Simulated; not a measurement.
A nudged elastic band was laid between two geometries of C$_{2}$H$_{9}$BSSi (14 atoms, charge 0, multiplicity 1).

The calculation used RKS PBE0-D4/STO-3G.

| Quantity | Value |
| --- | --- |
| movable images | 5 |
| climbing image | yes |
| spring | 5.0 eV/Å² |
| optimiser | quadratic models (default) |
| start path | IDPP |
| force threshold | 0.05 eV/Å |
| iteration limit | 60 |
| end points | relaxed |

First end point:

```xyz
14
Properties=species:S:1:pos:R:3
B -1.294 0.985 0.098
Si -0.550 -0.786 -0.005
C -0.297 -1.969 1.420
S 0.657 1.033 0.408
C 1.304 1.415 -1.253
H -1.583 1.529 -0.889
H -1.854 1.274 1.077
H 0.036 -1.346 -1.205
H -0.557 -1.501 2.374
H -0.940 -2.847 1.297
H 0.737 -2.323 1.482
H 2.241 0.869 -1.426
H 0.580 1.147 -2.032
H 1.507 2.491 -1.319
```

Last end point:

```xyz
14
Properties=species:S:1:pos:R:3
B -0.985 1.260 0.305
Si -0.708 -0.635 0.131
C -0.461 -1.852 1.528
S 0.946 0.844 0.233
C 1.325 1.076 -1.536
H -1.326 1.864 -0.628
H -1.259 1.666 1.361
H -0.515 -1.310 -1.136
H -1.308 -2.545 1.577
H 0.446 -2.450 1.398
H -0.399 -1.340 2.493
H 2.056 0.326 -1.865
H 0.420 0.992 -2.150
H 1.755 2.075 -1.682
```

Question: What changes between the two ends?

Answer: No bond is made or broken. The dihedral S4–Si2–C3–H11 goes from -65 to 55°. The two ends are copies of one structure, up to a mirror image or an exchange of like atoms.

Question: Give the energies along the band, and the barrier.

Answer: The forces met the threshold. The highest image is number 3 of 0 to 6, 0.038 eV above the ends, which have the same energy within 2 meV. A vibrational analysis at the climbing image gives one clearly imaginary mode, 117i cm⁻¹: a first-order saddle point. Limits of this set-up: minimal basis.

| image | path coordinate (Å) | energy (eV) | dihedral S4–Si2–C3–H11 (°) |
| --- | --- | --- | --- |
| 0 | 0.00 | 0.000 | -65 |
| 1 | 0.57 | 0.010 | -46 |
| 2 | 1.15 | 0.029 | -25 |
| 3 | 1.72 | 0.038 | -5 |
| 4 | 2.31 | 0.028 | 15 |
| 5 | 2.89 | 0.009 | 36 |
| 6 | 3.47 | 0.000 | 55 |

Question: What is the geometry of the highest image?

Answer: 
```xyz
14
Properties=species:S:1:pos:R:3
B -1.038 1.223 0.284
Si -0.683 -0.661 0.116
C -0.434 -1.879 1.517
S 0.908 0.887 0.254
C 1.316 1.129 -1.506
H -1.381 1.814 -0.657
H -1.350 1.618 1.333
H -0.430 -1.317 -1.150
H -1.266 -1.840 2.226
H -0.361 -2.902 1.137
H 0.482 -1.664 2.077
H 2.088 0.413 -1.816
H 0.430 1.004 -2.140
H 1.704 2.146 -1.645
```

Question: What are the harmonic wavenumbers there?

Answer: 117i, 97, 155, 175, 234, 303, 459, 562, 684, 756, 790, 859, 878, 921, 955, 979, 1047, 1091, 1100, 1121, 1367, 1525, 1545, 1671, 1681, 1702, 1709, 2671, 2997, 3143, 3356, 3364, 3534, 3535, 3542, 3542 cm⁻¹.

The band took 3 iterations and roughly 40 core-seconds.

Time of the run: 62 s on 1 thread of AMD EPYC 9R45 96-Core Processor (Zen 5), on a shared host, peak memory 0.23 GiB.
